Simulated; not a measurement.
Calculated with an electronic-structure code (gas phase, PBE0-D4/def2-TZVP geometries, no zero-point term in ΔE). CCSD(T)/CBS adds triple-zeta CCSD(T) − MP2 to the extrapolated MP2 energy (def2 sets, frozen cores). This one scheme is used for every species. DFT in def2-TZVPP. Each species was taken in one conformer, which may not be the lowest.

`C[SiH](O)O[SiH3]` + NH₃ → `C[SiH](N)O` + silanol  (ligand exchange at the Si–O bond)

```
  level  ΔE (kcal/mol)
ωB97M-V           16.4
    PBE           14.4
```

(1) What does CCSD(T)/CBS give? (Estimate.)

Largest T1 diagnostic among the species: 0.011.

Results:

(1) Computed: +16.9 kcal/mol. The listed levels differ from it by -0.5, -2.5 kcal/mol.

In def2-TZVPP, CCSD(T) changes the Hartree–Fock value by −1.5 kcal/mol (the triples alone add −0.2 kcal/mol) and MP2 changes it by −1.8 kcal/mol. The D4 term adds +1.2 kcal/mol with B3LYP and +0.8 kcal/mol with PBE0; it sums over pairs of atoms, weighted by their polarisabilities, and B3LYP, whose exchange is more repulsive, gets the larger term. From PBE to PBE0 (25 % exact exchange), in def2-TZVPP and without D4, ΔE moves by +0.7 kcal/mol.

B3LYP here is the variant with VWN-RPA as its local correlation; programs differ in this.

CCSD(T)/CBS has its own doubt, a few kJ/mol and more with outer-core shells, so smaller differences from it don't rank the levels.

Wall times of runs on species here (4 to 13 atoms): PBE0-D4/def2-TZVPP single point (4 runs), 0.46 to 3.5 s each on 2 threads, plus one NVIDIA H100 GPU for one of the runs; PBE0-D4/def2-TZVP vibrational analysis (3 runs), 7.5 s to 2.5 min each on 2 threads. The processor was AMD EPYC 7R13 (where recorded). Some hosts and some GPUs were shared, and the program was a development build.
